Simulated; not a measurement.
cis-Ni(MeOH)2(malonaldehydate)2 (C8H14NiO6), relaxed as a triplet with UKS PBE-D4/def2-SVP, starting from the GFN2-xTB geometry. Force threshold 0.03 eV/Å.

Start:

```csv
atom,x (Å),y (Å),z (Å)
C1,-2.673,0.283,-1.628
C2,-2.170,-0.638,2.181
C3,1.901,2.246,-0.591
C4,1.808,2.795,0.684
C5,0.937,2.297,1.656
C6,0.859,-2.168,-1.859
C7,1.991,-2.517,-1.118
C8,2.292,-1.935,0.109
Ni9,0.058,0.004,-0.006
O10,-1.689,1.044,-0.947
O11,-1.262,-1.262,1.287
O12,1.246,1.304,-1.086
O13,0.135,1.350,1.566
O14,-0.029,-1.344,-1.575
O15,1.637,-1.088,0.754
H16,-1.159,1.507,-1.610
H17,-3.348,0.948,-2.178
H18,-3.238,-0.260,-0.873
H19,-2.221,-0.436,-2.313
H20,-0.537,-1.632,1.809
H21,-2.601,-1.383,2.860
H22,-2.962,-0.199,1.579
H23,-1.686,0.153,2.756
H24,2.648,2.712,-1.257
H25,2.450,3.621,0.940
H26,0.968,2.820,2.628
H27,0.743,-2.702,-2.820
H28,2.671,-3.246,-1.525
H29,3.232,-2.274,0.580
```

```tsv
step	energy (eV)	largest force component (eV/Å)	SCF passes
1	-61801.4597	1.524	26
2	-61801.7834	0.465	25
3	-61801.8309	0.118	25
4	-61801.8312	0.306	26
5	-61801.8373	0.045	26
6	-61801.8387	0.029	25
7	-61801.8402	0.033	25
8	-61801.8406	0.044	26
9 (rejected)	-61801.8406	0.116	25
10	-61801.8410	0.008	26
11	-61801.8413	0.028	25
```

Force components are those of the run's own axes.

End:

```csv
atom,x (Å),y (Å),z (Å)
C1,-2.571,0.446,-1.597
C2,-2.054,-0.786,2.127
C3,1.782,2.254,-0.691
C4,1.692,2.775,0.613
C5,0.855,2.260,1.629
C6,0.783,-2.140,-1.817
C7,1.893,-2.512,-1.024
C8,2.198,-1.961,0.234
Ni9,0.077,0.006,-0.009
O10,-1.512,1.137,-0.931
O11,-1.082,-1.328,1.230
O12,1.181,1.237,-1.175
O13,0.094,1.249,1.571
O14,-0.083,-1.248,-1.572
O15,1.582,-1.033,0.858
H16,-0.873,1.466,-1.601
H17,-3.177,1.148,-2.210
H18,-3.226,0.017,-0.813
H19,-2.185,-0.383,-2.226
H20,-0.268,-1.548,1.734
H21,-2.399,-1.557,2.850
H22,-2.923,-0.471,1.516
H23,-1.661,0.101,2.666
H24,2.452,2.803,-1.400
H25,2.291,3.667,0.849
H26,0.860,2.816,2.602
H27,0.648,-2.707,-2.774
H28,2.545,-3.312,-1.404
H29,3.084,-2.394,0.764
```

By distances, no bond broke or formed. The bond that changes most is Ni9–O10, from 2.24 to 2.16 Å (atoms count from 1).

The force fell under the threshold at step 6, but the optimiser went on and released 0.003 eV more. No frequencies were taken in this run, so the end may be a saddle point.

It took 32 s on 2 threads of AMD EPYC 7R13 on a shared host and a share (18 GiB) of an NVIDIA H100 80GB HBM3, peak host memory 1 GiB.
